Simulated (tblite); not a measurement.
C6H8BF3O.
SMILES with atom numbers: `[CH3:1][O:2][BH:3][C@@H:4]1[CH2:5][C@H:6]1[C:7]([F:8])=[C:9]([F:10])[F:11]` (hydrogens: H12, H13, H14 on C1; H15 on B3; H16 on C4; H17, H18 on C5; H19 on C6)

Computed with GFN2-xTB (tblite), gas phase: L-BFGS steps from a force-field or distance-geometry start until the largest atomic force falls under 0.01 eV/Å.

Step 55: E = -990.6066 eV
```
atom  x, y, z in Å  |  force x, y, z in eV/Å
C1      1.6555    2.3334   -1.5143   -0.039   0.006   0.076
O2      1.2052    1.3982   -0.5666    0.094  -0.009  -0.106
B3      1.2849    0.0818   -0.6642   -0.084  -0.021   0.066
C4      0.5687   -0.6980    0.4987   -0.161   0.071   0.016
C5      0.2384   -2.1594    0.4663    0.254   0.023   0.045
C6     -0.8569   -1.1789    0.2299   -0.006   0.108   0.061
C7     -1.8458   -0.8749    1.2820   -0.145   0.000   0.041
F8     -2.3058   -1.8874    2.0490    0.060  -0.017  -0.031
C9     -2.2787    0.3567    1.5250   -0.001  -0.006   0.024
F10    -1.8681    1.4018    0.8114   -0.086   0.011   0.058
F11    -3.1433    0.7286    2.4613   -0.002   0.006  -0.057
H12     2.3570    3.0075   -1.0116   -0.045  -0.023  -0.144
H13     0.7854    2.9039   -1.8585    0.134  -0.009   0.018
H14     2.1382    1.8498   -2.3708   -0.001   0.051   0.086
H15     1.7846   -0.4940   -1.5661    0.017   0.084  -0.095
H16     0.6547   -0.2612    1.4898    0.129  -0.065  -0.058
H17     0.2769   -2.7098    1.3908   -0.122  -0.073   0.059
H18     0.5728   -2.7098   -0.3967    0.027  -0.141  -0.021
H19    -1.2333   -1.0794   -0.7793   -0.023   0.005  -0.038
```

Step 56: E = -990.6142 eV
```
atom  x, y, z in Å  |  force x, y, z in eV/Å
C1      1.6942    2.3423   -1.5190   -0.007   0.002   0.084
O2      1.2155    1.4134   -0.5792    0.069  -0.119  -0.129
B3      1.2619    0.0940   -0.6849   -0.064   0.002   0.034
C4      0.5434   -0.6807    0.4799   -0.120   0.012   0.020
C5      0.2342   -2.1516    0.4730    0.259   0.131   0.017
C6     -0.8751   -1.1852    0.2301    0.018  -0.012   0.044
C7     -1.8572   -0.8943    1.2905   -0.111   0.006   0.098
F8     -2.2792   -1.9068    2.0802    0.071   0.009  -0.059
C9     -2.2941    0.3337    1.5394   -0.062   0.078  -0.006
F10    -1.9298    1.3780    0.7975   -0.064  -0.034   0.092
F11    -3.1373    0.7032    2.4952   -0.028   0.007  -0.042
H12     2.3913    3.0049   -0.9967   -0.026   0.015  -0.149
H13     0.8404    2.9244   -1.8828    0.122  -0.016   0.023
H14     2.1948    1.8576   -2.3654   -0.033   0.035   0.105
H15     1.7518   -0.4903   -1.5882    0.005   0.111  -0.087
H16     0.6394   -0.2283    1.4628    0.089  -0.081  -0.028
H17     0.2925   -2.6882    1.4069   -0.142  -0.024  -0.004
H18     0.5663   -2.7106   -0.3860    0.039  -0.124   0.002
H19    -1.2627   -1.1066   -0.7773   -0.015   0.002  -0.016
```

Step 57: E = -990.6208 eV
```
atom  x, y, z in Å  |  force x, y, z in eV/Å
C1      1.7102    2.3444   -1.5190    0.010  -0.009   0.063
O2      1.2230    1.4155   -0.5858    0.023  -0.056  -0.082
B3      1.2524    0.0985   -0.6970   -0.026  -0.122  -0.029
C4      0.5343   -0.6749    0.4698    0.094   0.086  -0.006
C5      0.2323   -2.1459    0.4811    0.214   0.057  -0.064
C6     -0.8769   -1.1810    0.2291   -0.097  -0.096   0.001
C7     -1.8631   -0.8994    1.2866   -0.018   0.087   0.075
F8     -2.2583   -1.9131    2.0821    0.012  -0.099   0.036
C9     -2.3019    0.3245    1.5474   -0.099  -0.004  -0.020
F10    -1.9780    1.3722    0.7995    0.037   0.087  -0.025
F11    -3.1335    0.6818    2.5133   -0.147   0.027   0.096
H12     2.4040    3.0013   -0.9915    0.037   0.076  -0.094
H13     0.8661    2.9320   -1.8897    0.048   0.006   0.011
H14     2.2171    1.8640   -2.3618   -0.015  -0.013   0.057
H15     1.7348   -0.4865   -1.6055   -0.005   0.115  -0.072
H16     0.6497   -0.2145    1.4446    0.031  -0.065   0.056
H17     0.2842   -2.6705    1.4220   -0.114  -0.019   0.008
H18     0.5554   -2.7246   -0.3702    0.056  -0.069   0.037
H19    -1.2617   -1.1148   -0.7792   -0.044   0.010  -0.048
```

Step 58: E = -990.6252 eV
```
atom  x, y, z in Å  |  force x, y, z in eV/Å
C1      1.7438    2.3516   -1.5206    0.012  -0.027   0.043
O2      1.2282    1.4217   -0.6021    0.033  -0.049  -0.091
B3      1.2313    0.1032   -0.7170    0.016  -0.033  -0.091
C4      0.5118   -0.6588    0.4542    0.103   0.002  -0.008
C5      0.2366   -2.1362    0.4858    0.061   0.078  -0.049
C6     -0.8928   -1.1891    0.2265   -0.047  -0.154  -0.002
C7     -1.8714   -0.9119    1.2946    0.032   0.006   0.098
F8     -2.2281   -1.9274    2.1122    0.031   0.031  -0.048
C9     -2.3182    0.3085    1.5586   -0.148   0.083  -0.021
F10    -2.0344    1.3595    0.7924    0.006  -0.061   0.078
F11    -3.1318    0.6563    2.5460   -0.093   0.025   0.017
H12     2.4352    2.9983   -0.9765    0.013   0.068  -0.077
H13     0.9162    2.9516   -1.9107    0.054  -0.018   0.048
H14     2.2665    1.8738   -2.3552   -0.028  -0.043   0.057
H15     1.7052   -0.4865   -1.6280   -0.015   0.116  -0.054
H16     0.6297   -0.1853    1.4223    0.011  -0.067   0.063
H17     0.2918   -2.6531    1.4341   -0.096   0.050  -0.070
H18     0.5590   -2.7264   -0.3595    0.060  -0.013   0.067
H19    -1.2884   -1.1408   -0.7813   -0.006   0.005   0.042
```

**Question.** Estimate the geometry and energy of step 59. (The exact step hangs on the optimiser's Hessian estimate; all steps are aligned on step 58, rigid shifts and turns removed.)

**Answer.** E = -990.6292 eV, largest force 0.122 eV/Å
```
atom  x, y, z in Å  |  force x, y, z in eV/Å
C1      1.7424    2.3497   -1.5177    0.035  -0.028  -0.021
O2      1.2322    1.4165   -0.6037    0.001  -0.041  -0.007
B3      1.2333    0.0981   -0.7195    0.032   0.033  -0.090
C4      0.5143   -0.6579    0.4544    0.081  -0.045  -0.034
C5      0.2414   -2.1339    0.4861   -0.071   0.030  -0.007
C6     -0.8921   -1.1888    0.2258    0.021  -0.100  -0.003
C7     -1.8710   -0.9085    1.2946    0.073   0.043   0.017
F8     -2.2240   -1.9268    2.1063   -0.010  -0.015   0.025
C9     -2.3218    0.3113    1.5591   -0.120  -0.021  -0.003
F10    -2.0397    1.3632    0.7970    0.023  -0.007   0.032
F11    -3.1350    0.6550    2.5479   -0.106   0.025   0.029
H12     2.4333    3.0005   -0.9810    0.043   0.072  -0.017
H13     0.9151    2.9486   -1.9055   -0.004   0.005   0.025
H14     2.2630    1.8744   -2.3533    0.000  -0.056   0.008
H15     1.7075   -0.4854   -1.6327   -0.016   0.078  -0.061
H16     0.6331   -0.1851    1.4219    0.011  -0.048   0.073
H17     0.2828   -2.6530    1.4345   -0.056   0.065  -0.071
H18     0.5611   -2.7303   -0.3556    0.069   0.006   0.052
H19    -1.2859   -1.1385   -0.7828   -0.006   0.003   0.051
```

The energy changes by -0.0040 eV. The first-order estimate −F·Δx gives -0.0058 eV and the mean of the old and new forces, exact on a quadratic surface, -0.0040 eV. The step makes an angle of 57° with the force vector and moves no atom by more than 0.009 Å.

What follows is the cost of the whole relaxation. On one thread, Arm Neoverse N1 (aarch64), on a shared host, this took 2.1 s of wall time.
